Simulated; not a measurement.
The same molecule with X = B, Al, In. PBE0-D4/def2-TZVP geometries, multiplicity 1. Each molecule was computed in one conformer, which needn't be the lowest.

Elements past krypton have def2 core potentials.

```csv
X,molecule,mean X–C bond length / Å,mean X–S bond length / Å,size of the dipole moment (PBE/def2-TZVPP) / D,size of the dipole moment (B3LYP/def2-TZVPP) / D,HOMO energy (PBE0/def2-TZVPP) / eV
B,`CB(S)S`,1.566,1.800,1.01,1.04,-7.40
Al,`[CH3][Al]([SH])[SH]`,1.943,2.185,2.57,2.60,-7.46
```

(1) Give the row for X = In, `[CH3][In]([SH])[SH]`. (Best estimate.)

Results:

(1) The program gave:
```csv
X,molecule,mean X–C bond length / Å,mean X–S bond length / Å,size of the dipole moment (PBE/def2-TZVPP) / D,size of the dipole moment (B3LYP/def2-TZVPP) / D,HOMO energy (PBE0/def2-TZVPP) / eV
In,`[CH3][In]([SH])[SH]`,2.137,2.389,2.32,2.38,-7.23
```

From B to In the mean X–C bond length rises at each step, by 0.571 Å in all; the mean X–S bond length rises at each step, by 0.589 Å in all; the HOMO energy (PBE0/def2-TZVPP) isn't monotonic: highest at In, lowest at Al. Bonds lengthen as the atom grows down the group. Dipoles are sizes alone, and their direction can turn along the series.

B3LYP here is the variant with VWN-RPA as its local correlation; programs differ in this.

Wall times of runs on species here (9 atoms): PBE0-D4/def2-TZVPP single point (3 runs), 3.8 to 4.1 s each on 2 to 4 threads; PBE0-D4/def2-TZVP vibrational analysis, 2.8 min on 4 threads. They ran on AMD EPYC 7R13 or Intel Xeon Platinum 8375C. The hosts were shared with other jobs. The program was a development build.
